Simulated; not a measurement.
The numbers below are computed, except where a source is named.
Charge is removed step by step from the 6d level of neutral copernicium, starting from [Rn] 5f14 6d10 7s2. Code: a radial shooting solver on a logarithmic mesh with Libxc functionals. Model: scalar-relativistic Kohn-Sham, PBE, spin-unpolarised, spherical densities, finite nucleus; Fermi nuclear charge, rms radius 6.07 fm (estimated from 0.836 A^(1/3) + 0.57 fm).

[
 {"removed (e)": "0", "E - E(0) (eV)": "0.000", "eigenvalue (eV)": "-8.090", "E minus straight line (eV)": "0.000"},
 {"removed (e)": "0.25", "E - E(0) (eV)": "2.331", "eigenvalue (eV)": "-10.570", "E minus straight line (eV)": "-0.966"},
 {"removed (e)": "0.5", "E - E(0) (eV)": "5.292", "eigenvalue (eV)": "-13.136", "E minus straight line (eV)": "-1.302"},
 {"removed (e)": "0.75", "E - E(0) (eV)": "8.904", "eigenvalue (eV)": "-15.782", "E minus straight line (eV)": "-0.986"},
 {"removed (e)": "1", "E - E(0) (eV)": "13.187", "eigenvalue (eV)": "-18.502", "E minus straight line (eV)": "0.000"}
]

Removing the whole electron costs 13.187 eV by Delta-SCF, against 8.090 eV from minus the eigenvalue at the starting occupation. Slater's transition state (half an electron removed) gives 13.136 eV. Integrating minus the eigenvalue over the occupation (Janak's theorem) gives 13.189 eV. In this scalar-relativistic scheme the density is built from large components alone, so the theorem holds only approximately. The mean slope of the eigenvalue, de/dn, is 10.4 eV per electron.

Cost: 5 timed runs behind this needed 0.24 to 0.26 s of wall time each (median 0.25 s), on one thread (processor not recorded).
